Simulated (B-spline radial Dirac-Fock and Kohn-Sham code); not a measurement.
# X-ray lines that fill the M5 vacancy in No⁴⁺

System: the No⁴⁺ ion, 1s2 2s2 2p6 3s2 3p6 3d10 4s2 4p6 4d10 4f14 5s2 5p6 5d10 5f12 6s2 6p6.

Model: a relativistic independent-particle model: LDA orbitals of the hole state, radiative multipoles to third order, Auger rates from the Coulomb interaction with a continuum orbital, Dirac-Fock energies. Program: a B-spline atomic structure program.

```
 line  multipole  energy (eV)  width (meV)  share (%)
M5-N3         E1       3271.5         8.14       2.46
M5-N6         E1            –         14.1       4.25
M5-N7         E1            –          276       83.3
M5-O3         E1       4449.3         2.04      0.616
M5-P3         E1       4733.0        0.347      0.105
M5-O6         E1       4742.5         1.49      0.450
M5-O7         E1       4745.2         29.0       8.77
```

The listed lines hold 100.0 % of the radiative rate. A dash stands for an energy that rests on an unreliable hole state. The radiative width is 0.331 eV in the length form and 0.332 eV in the velocity form; the two differ because the transition energies are not eigenvalue differences of the potential that gave the orbitals.

Values without a named source are computed, but for edge energies of neutral atoms, which are taken from tables.
